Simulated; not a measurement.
Correlation energies of CH5ClO2Si (`OC(Cl)O[SiH3]`) by basis set

```xyz
10

O     1.617   -0.259   -0.560
C     0.424   -0.929   -0.557
Cl    0.671   -2.697   -0.300
O    -0.439   -0.501    0.421
Si   -0.958    1.075    0.536
H     2.054   -0.408    0.287
H     0.000   -0.830   -1.558
H     0.088    1.943    1.132
H    -2.145    1.027    1.417
H    -1.311    1.580   -0.816
```

Charge 0, multiplicity 1. The structure was optimised at the PBE0-D4/def2-TZVP level. It is one conformer, not always the lowest. Frozen core, restricted reference. CBS rows extrapolate triple and quadruple zeta; past MP2 they add the triple-zeta difference.

```csv
basis,HF (Eh),MP2 corr.
def2-SVP,-938.57857,-0.73951
def2-TZVPP,-939.07758,-0.95695
def2-QZVPP,-939.10863,-1.03590
```

Task: Estimate the CCSD correlation energy and the (T) correction in each basis where they were run (hartree).

Result: 
```
     basis  CCSD corr.       (T)
  def2-SVP    -0.78706  -0.01941
def2-TZVPP    -0.99961  -0.03886
 CBS(def2)    -1.13705     as TZ
```

Wall times of runs on this molecule (10 atoms): PBE0-D4/def2-SVP single point, 1.1 s; PBE0-D4/def2-QZVPP single point, 8.5 s; MP2/def2-QZVPP single point, 23 s; PBE0-D4/def2-TZVP vibrational analysis, 2.3 min. They ran on 4 threads of Arm Neoverse V1. The hosts were shared, and the program was a development build.
